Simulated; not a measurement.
Job for Ga2(mu-H)2(Me)4 (C4H14Ga2), SMILES [CH3][GaH][CH3].[CH3][GaH][CH3] (of the two monomers; the molecule is their bridged dimer), neutral, multiplicity 1, B3LYP-D3(BJ)/def2-SVP.

Input:
```yaml
crystal:
  periodic: [false, false, false]
  atoms:
    - {symbol: Ga, position_ang: [1.42563188, -0.33717551, -0.00268087]}
    - {symbol: Ga, position_ang: [-1.42577819, 0.33563364, -0.00540901]}
    - {symbol: H, position_ang: [-0.09204594, 1.34236368, -0.02672591]}
    - {symbol: C, position_ang: [2.16817081, -0.04623011, 1.86372603]}
    - {symbol: H, position_ang: [2.54000719, -0.97825076, 2.30191748]}
    - {symbol: H, position_ang: [1.38571958, 0.34493763, 2.52206963]}
    - {symbol: H, position_ang: [2.99419729, 0.67236854, 1.85414625]}
    - {symbol: C, position_ang: [2.22044928, -0.03793970, -1.84571694]}
    - {symbol: H, position_ang: [2.71707058, -0.93703641, -2.22542125]}
    - {symbol: H, position_ang: [2.95902144, 0.77049864, -1.82993782]}
    - {symbol: H, position_ang: [1.43168454, 0.23527424, -2.55423124]}
    - {symbol: H, position_ang: [0.09497825, -1.34746983, -0.02402578]}
    - {symbol: C, position_ang: [-2.16754874, 0.04723460, 1.86182837]}
    - {symbol: H, position_ang: [-3.00651448, -0.65615568, 1.85184364]}
    - {symbol: H, position_ang: [-2.52020719, 0.98391258, 2.30587233]}
    - {symbol: H, position_ang: [-1.38950486, -0.36144743, 2.51472091]}
    - {symbol: C, position_ang: [-2.22113098, 0.04188704, -1.84945670]}
    - {symbol: H, position_ang: [-2.99831138, -0.72878111, -1.82750967]}
    - {symbol: H, position_ang: [-1.44180300, -0.28036080, -2.54729869]}
    - {symbol: H, position_ang: [-2.66939861, 0.95823401, -2.24691779]}
basis:
  gaussian:
    orbitals: def2-SVP
hamiltonian:
  xc: b3lyp
  dispersion: d3bj
relax: {f_tol: 0.002, max_steps: 200}
```

Log of the run:

```
[...]
integrals: 0.28 GiB planned
2090 factors; integrals over basis functions are off by at most 7.0e-4 eV
mean field: 1.68 GiB planned
mean field -109119.54105167 eV, -4010.0691697675 hartree, gradient 8.6e-5 eV, S^2 0.000000; 0 other end points of the search recorded, 0 dependent functions left out
the calculation of the forces begins
reference -109119.54137409 eV, -4010.0691816162 hartree; 50, 50 occupied and 140, 140 virtual orbitals, 2090 factors
relax step   5: F+E_penalty+E_count = -109120.29266020 eV  Δ(F+E_penalty+E_count) = -1.866e-2 eV  max|allowed force component| = 6.407e-2 eV/Å  Δτ_max = 0.0873 Å  (25 SCF iters, accepted)
these checks for a lower state are left out or cut short: starts, cluster_reference, orbital_swaps, neighbouring_geometries, increment
integrals: 0.28 GiB planned
2090 factors; integrals over basis functions are off by at most 7.0e-4 eV
mean field: 1.68 GiB planned
mean field -109119.53059791 eV, -4010.0687855988 hartree, gradient 6.9e-5 eV, S^2 0.000000; 0 other end points of the search recorded, 0 dependent functions left out
the calculation of the forces begins
reference -109119.53091976 eV, -4010.0687974266 hartree; 50, 50 occupied and 140, 140 virtual orbitals, 2090 factors
relax step   6: F+E_penalty+E_count = -109120.28135130 eV  Δ(F+E_penalty+E_count) = +1.131e-2 eV  max|allowed force component| = 1.661e-1 eV/Å  Δτ_max = 0.0505 Å  (25 SCF iters, rejected (line search))
these checks for a lower state are left out or cut short: starts, cluster_reference, orbital_swaps, neighbouring_geometries, increment
integrals: 0.28 GiB planned
2090 factors; integrals over basis functions are off by at most 7.0e-4 eV
mean field: 1.68 GiB planned
mean field -109119.54440003 eV, -4010.0692928172 hartree, gradient 6.7e-5 eV, S^2 0.000000; 0 other end points of the search recorded, 0 dependent functions left out
the calculation of the forces begins
reference -109119.54472247 eV, -4010.0693046670 hartree; 50, 50 occupied and 140, 140 virtual orbitals, 2090 factors
relax step   7: F+E_penalty+E_count = -109120.29440143 eV  Δ(F+E_penalty+E_count) = -1.741e-3 eV  max|allowed force component| = 1.595e-2 eV/Å  Δτ_max = 0.0247 Å  (25 SCF iters, accepted)
these checks for a lower state are left out or cut short: starts, cluster_reference, orbital_swaps, neighbouring_geometries, increment
integrals: 0.28 GiB planned
2090 factors; integrals over basis functions are off by at most 7.0e-4 eV
mean field: 1.67 GiB planned
mean field -109119.54806583 eV, -4010.0694275330 hartree, gradient 7.4e-5 eV, S^2 0.000000; 0 other end points of the search recorded, 0 dependent functions left out
the calculation of the forces begins
reference -109119.54838745 eV, -4010.0694393523 hartree; 50, 50 occupied and 140, 140 virtual orbitals, 2090 factors
relax step   8: F+E_penalty+E_count = -109120.29624457 eV  Δ(F+E_penalty+E_count) = -1.843e-3 eV  max|allowed force component| = 1.033e-1 eV/Å  Δτ_max = 0.0861 Å  (24 SCF iters, accepted)
these checks for a lower state are left out or cut short: starts, cluster_reference, orbital_swaps, neighbouring_geometries, increment
integrals: 0.28 GiB planned
2090 factors; integrals over basis functions are off by at most 7.0e-4 eV
mean field: 1.67 GiB planned
mean field -109119.54928948 eV, -4010.0694725015 hartree, gradient 7.1e-5 eV, S^2 0.000000; 0 other end points of the search recorded, 0 dependent functions left out
the calculation of the forces begins
reference -109119.54961077 eV, -4010.0694843086 hartree; 50, 50 occupied and 140, 140 virtual orbitals, 2090 factors
relax step   9: F+E_penalty+E_count = -109120.29790599 eV  Δ(F+E_penalty+E_count) = -1.661e-3 eV  max|allowed force component| = 5.449e-2 eV/Å  Δτ_max = 0.0214 Å  (25 SCF iters, accepted)
these checks for a lower state are left out or cut short: starts, cluster_reference, orbital_swaps, neighbouring_geometries, increment
integrals: 0.28 GiB planned
2090 factors; integrals over basis functions are off by at most 7.0e-4 eV
mean field: 1.68 GiB planned
mean field evaluation 64: about -109119.5276 eV, gradient 1.4e-2 eV
mean field -109119.55011888 eV, -4010.0695029811 hartree, gradient 7.4e-5 eV, S^2 0.000000; 0 other end points of the search recorded, 0 dependent functions left out
the calculation of the forces begins
reference -109119.55043968 eV, -4010.0695147704 hartree; 50, 50 occupied and 140, 140 virtual orbitals, 2090 factors
relax step  10: F+E_penalty+E_count = -109120.29918261 eV  Δ(F+E_penalty+E_count) = -1.277e-3 eV  max|allowed force component| = 1.666e-2 eV/Å  Δτ_max = 0.0441 Å  (24 SCF iters, accepted)
these checks for a lower state are left out or cut short: starts, cluster_reference, orbital_swaps, neighbouring_geometries, increment
integrals: 0.28 GiB planned
2090 factors; integrals over basis functions are off by at most 7.0e-4 eV
mean field: 1.67 GiB planned
mean field -109119.55049364 eV, -4010.0695167533 hartree, gradient 7.4e-5 eV, S^2 0.000000; 0 other end points of the search recorded, 0 dependent functions left out
the calculation of the forces begins
reference -109119.55081423 eV, -4010.0695285351 hartree; 50, 50 occupied and 140, 140 virtual orbitals, 2090 factors
relax step  11: F+E_penalty+E_count = -109120.29955230 eV  Δ(F+E_penalty+E_count) = -3.697e-4 eV  max|allowed force component| = 1.710e-2 eV/Å  Δτ_max = 0.0421 Å  (23 SCF iters, accepted)
these checks for a lower state are left out or cut short: starts, cluster_reference, orbital_swaps, neighbouring_geometries, increment
integrals: 0.28 GiB planned
2090 factors; integrals over basis functions are off by at most 7.0e-4 eV
mean field: 1.67 GiB planned
mean field -109119.55039130 eV, -4010.0695129924 hartree, gradient 1.0e-5 eV, S^2 0.000000; 0 other end points of the search recorded, 0 dependent functions left out
the calculation of the forces begins
reference -109119.55071190 eV, -4010.0695247743 hartree; 50, 50 occupied and 140, 140 virtual orbitals, 2090 factors
relax step  12: F+E_penalty+E_count = -109120.29961501 eV  Δ(F+E_penalty+E_count) = -6.271e-5 eV  max|allowed force component| = 6.376e-3 eV/Å  Δτ_max = 0.0124 Å  (23 SCF iters, accepted)
these checks for a lower state are left out or cut short: starts, cluster_reference, orbital_swaps, neighbouring_geometries, increment
integrals: 0.28 GiB planned
2090 factors; integrals over basis functions are off by at most 7.0e-4 eV
mean field: 1.67 GiB planned
mean field -109119.55041057 eV, -4010.0695137006 hartree, gradient 1.5e-5 eV, S^2 0.000000; 0 other end points of the search recorded, 0 dependent functions left out
the calculation of the forces begins
reference -109119.55073118 eV, -4010.0695254830 hartree; 50, 50 occupied and 140, 140 virtual orbitals, 2090 factors
relax step  13: F+E_penalty+E_count = -109120.29961152 eV  Δ(F+E_penalty+E_count) = +3.485e-6 eV  max|allowed force component| = 6.119e-3 eV/Å  Δτ_max = 0.0057 Å  (22 SCF iters, rejected (line search))
these checks for a lower state are left out or cut short: starts, cluster_reference, orbital_swaps, neighbouring_geometries, increment
integrals: 0.28 GiB planned
2090 factors; integrals over basis functions are off by at most 7.0e-4 eV
mean field: 1.68 GiB planned
mean field -109119.55047695 eV, -4010.0695161400 hartree, gradient 6.2e-5 eV, S^2 0.000000; 0 other end points of the search recorded, 0 dependent functions left out
the calculation of the forces begins
reference -109119.55079756 eV, -4010.0695279222 hartree; 50, 50 occupied and 140, 140 virtual orbitals, 2090 factors
relax step  14: F+E_penalty+E_count = -109120.29963148 eV  Δ(F+E_penalty+E_count) = -1.647e-5 eV  max|allowed force component| = 2.231e-3 eV/Å  Δτ_max = 0.0028 Å  (20 SCF iters, accepted)
these checks for a lower state are left out or cut short: starts, cluster_reference, orbital_swaps, neighbouring_geometries, increment
integrals: 0.28 GiB planned
2090 factors; integrals over basis functions are off by at most 7.0e-4 eV
mean field: 1.67 GiB planned
mean field -109119.55048292 eV, -4010.0695163594 hartree, gradient 4.8e-5 eV, S^2 0.000000; 0 other end points of the search recorded, 0 dependent functions left out
the calculation of the forces begins
reference -109119.55080353 eV, -4010.0695281416 hartree; 50, 50 occupied and 140, 140 virtual orbitals, 2090 factors
relax step  15: F+E_penalty+E_count = -109120.29963421 eV  Δ(F+E_penalty+E_count) = -2.733e-6 eV  max|allowed force component| = 1.421e-3 eV/Å  Δτ_max = 0.0028 Å  (20 SCF iters, accepted)
these checks for a lower state are left out or cut short: starts, cluster_reference, orbital_swaps, neighbouring_geometries, increment
integrals: 0.28 GiB planned
2090 factors; integrals over basis functions are off by at most 7.0e-4 eV
mean field: 1.67 GiB planned
mean field evaluation 96: about -109119.5505 eV, gradient 3.4e-5 eV
mean field -109119.55048227 eV, -4010.0695163357 hartree, gradient 3.4e-5 eV, S^2 0.000000; 0 other end points of the search recorded, 0 dependent functions left out
the calculation of the forces begins
reference -109119.55080288 eV, -4010.0695281179 hartree; 50, 50 occupied and 140, 140 virtual orbitals, 2090 factors
relax step  16: F+E_penalty+E_count = -109120.29963524 eV  Δ(F+E_penalty+E_count) = -1.029e-6 eV  max|allowed force component| = 1.274e-3 eV/Å  Δτ_max = 0.0024 Å  (20 SCF iters, accepted)
integrals: 0.28 GiB planned
2090 factors; integrals over basis functions are off by at most 7.0e-4 eV
mean field: 1.67 GiB planned
mean field -109119.55048227 eV, -4010.0695163357 hartree, gradient 3.4e-5 eV, S^2 0.000000; 1 other end points of the search recorded, 0 dependent functions left out
the calculation of the forces begins
reference -109119.55080288 eV, -4010.0695281178 hartree; 50, 50 occupied and 140, 140 virtual orbitals, 2090 factors
Total energy: -109120.29995585 eV, -4010.0970589817 hartree
Atom 0 at     1.319830    -0.045427     0.004766 Å, force     0.000801    -0.001086     0.000215 eV/Å
Atom 1 at    -1.319335     0.048040     0.004102 Å, force    -0.000922    -0.001274     0.000222 eV/Å
Atom 2 at     0.042090     1.181503     0.004168 Å, force    -0.000095     0.000036    -0.000130 eV/Å
Atom 3 at     2.155086    -0.075310     1.798444 Å, force    -0.000434     0.000175    -0.000247 eV/Å
Atom 4 at     2.758440    -0.987867     1.927435 Å, force     0.000173     0.000149    -0.000039 eV/Å
Atom 5 at     1.392563    -0.048412     2.591012 Å, force     0.000100     0.000162    -0.000062 eV/Å
Atom 6 at     2.821745     0.792012     1.927844 Å, force     0.000096    -0.000086     0.000074 eV/Å
Atom 7 at     2.156477    -0.075539    -1.788250 Å, force    -0.000308     0.000505     0.000250 eV/Å
Atom 8 at     2.762020    -0.986832    -1.915840 Å, force     0.000047    -0.000144     0.000069 eV/Å
Atom 9 at     2.821276     0.793156    -1.918028 Å, force     0.000168    -0.000041    -0.000030 eV/Å
Atom 10 at     1.394534    -0.051121    -2.581446 Å, force    -0.000109     0.000094    -0.000099 eV/Å
Atom 11 at    -0.041600    -1.178939     0.004555 Å, force     0.000126     0.000434    -0.000136 eV/Å
Atom 12 at    -2.155497     0.078008     1.797361 Å, force     0.000423     0.000940    -0.000163 eV/Å
Atom 13 at    -2.822520    -0.789095     1.926377 Å, force     0.000109     0.000137    -0.000215 eV/Å
Atom 14 at    -2.758607     0.990772     1.926085 Å, force    -0.000203    -0.000381     0.000239 eV/Å
Atom 15 at    -1.393387     0.050831     2.590324 Å, force    -0.000213    -0.000151    -0.000156 eV/Å
Atom 16 at    -2.155134     0.077021    -1.789328 Å, force     0.000366     0.000631     0.000258 eV/Å
Atom 17 at    -2.820253    -0.791481    -1.918751 Å, force    -0.000044    -0.000010     0.000244 eV/Å
Atom 18 at    -1.392827     0.051687    -2.582146 Å, force     0.000086    -0.000096    -0.000070 eV/Å
Atom 19 at    -2.760214     0.988489    -1.917891 Å, force    -0.000166     0.000006    -0.000223 eV/Å
Dipole moment:     0.000014     0.000157    -0.000073 e Å
```

Self-consistency was reached.

Cost: very roughly 6 core-minutes.
